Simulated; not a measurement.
A barrier at the coupled-cluster level

Start structure (CH$_{7}$NO$_{2}$Si, closed shell), relaxed at PBE0-D4/def2-TZVP:

```
atom    x (Å)    y (Å)    z (Å)
  H1  -0.8546   1.4825  -0.2270
  N2  -0.7021   0.7155   0.4257
  C3   0.1069  -0.2913   0.0591
 Si4   0.4098  -1.7489   1.2710
  O5   0.6742  -0.3295  -1.0303
  H6   0.1447   1.1658  -2.0024
  O7  -0.3603   1.9970  -2.0946
  H8  -1.1600   0.7087   1.3185
  H9  -0.0384  -2.9929   0.6032
 H10  -0.3447  -1.5554   2.5407
 H11   1.8632  -1.8035   1.5534
 H12   0.2610   2.6520  -2.4174
```

The step: CH₅NOSi ([NH2][C]([O])[SiH3]) + H₂O → CH₅NOSi ([NH][C]([OH])[SiH3]) + H₂O; bonds formed: H1–O7, O5–H6; bonds broken: H1–N2, H6–O7. Program: an electronic-structure code. Basis: def2-TZVPP and def2-QZVPP. Cores are frozen in the correlated methods. Extrapolation: Hartree–Fock as exp(−7.88 √X), correlation as X^−2.97. Energies below are by CCSD(T) at an estimated basis limit (MP2 extrapolated from triple and quadruple zeta, plus CCSD(T) − MP2 in triple zeta).

Task: What are the electronic barrier and the energy of the step, from the start structure to the end structure? (To be estimated.)

Result: The calculation gives: Barrier 90.7 kJ/mol; step energy 34.7 kJ/mol (uphill); reverse barrier, their difference, 56.0 kJ/mol. Barrier and step energy count from the start structure, the reverse barrier from the end structure.

The saddle point: One imaginary mode of 1521i cm⁻¹.
```
 pair  start (Å)  saddle (Å)  end (Å)
H1–O7       2.00        1.20     0.98
O5–H6       1.86        1.20     0.99
H1–N2       1.02        1.30     1.87
H6–O7       0.98        1.23     1.74
```

Zero-point energy (harmonic, PBE0-D4): ZPE is 226.1 kJ/mol at the start and 212.5 kJ/mol at the saddle, so the barrier goes from 90.7 to 77.1 kJ/mol.

The T1 diagnostic stays at or below 0.016.

Labels in which every atom is bracketed show which atoms are joined, not bond orders.

For scale, one of the runs: CCSD(T)/def2-TZVPP, 264 basis functions, launched by `dft run in.yaml --threads 8 --pin off --events-out ev --progress --plain --max-ram 19148MiB`. The run took 23 s on 8 CPU threads of an Intel Xeon 6975P-C (shared host), with 7.3 GiB of host memory at its peak.
